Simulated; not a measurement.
Ideal-gas functions of AlBF₂H₂O, SMILES `O[B](F)[AlH][F]` at 800 K and 1 bar, from a frequency run at PBE0-D4/def2-TZVP.

Molar mass 93.8 g/mol, point group Cs (symmetry number 1), electronic degeneracy 1, moments of inertia 68.415, 233.211, 301.625 u Å². Harmonic wavenumbers (cm⁻¹, unscaled): 63, 78, 259, 344, 360, 526, 576, 621, 648, 816, 987, 1253, 1388, 1949, 3890.

Use S(trans) = R[1.5 ln M + 2.5 ln T − 1.1517]; rotational temperatures θ = 24.2544 K / I; S(rot) = R[ln(√π/σ · √(T³/θAθBθC)) + 1.5]; for each mode x = 1.438777 ν̃/T, S = R[x/(eˣ − 1) − ln(1 − e⁻ˣ)] and H = RT x/(eˣ − 1); 1 cm⁻¹ = 0.0119627 kJ/mol; R = 8.31446 J/(mol·K).

Task: By hand: the entropy, in J/(mol·K).

Result: Translation 186.0. Rotation: θ = 0.3545, 0.104, 0.0804 K, giving 124.8. Vibration, mode by mode: 26.43, 24.65, 14.74, 12.44, 12.07, 9.08, 8.38, 7.81, 7.50, 5.83, 4.56, 3.12, 2.58, 1.16, 0.06, in all 140.4. Electronic 0.0. Sum 451.2 J/(mol·K).

Task: By hand: H − E and G − E in kJ/mol, counted from the electronic energy.

Result: Zero-point energy ½ × 13758 × 0.0119627 = 82.3; thermal vibration 51.5; translation, rotation and pV give 4 RT = 26.6. H − E = 160.4 kJ/mol, and G − E = 160.4 − 800 × 451.2/1000 = -200.6 kJ/mol.

Vibration gives 31 % of the entropy, 51.1 J/(mol·K) of it from the modes under 150 cm⁻¹: soft modes count most, and the harmonic formula is weakest for them. The sum counts one conformer and one mirror image; others add a mixing term.

Wall-clock times of runs on this molecule (7 atoms): PBE0-D4/def2-TZVP relaxation, 12 s; PBE0-D4/def2-TZVP vibrational analysis, 39 s. They ran on 2 threads of AMD EPYC 9B45. The hosts were shared with other jobs. The program was a development build.
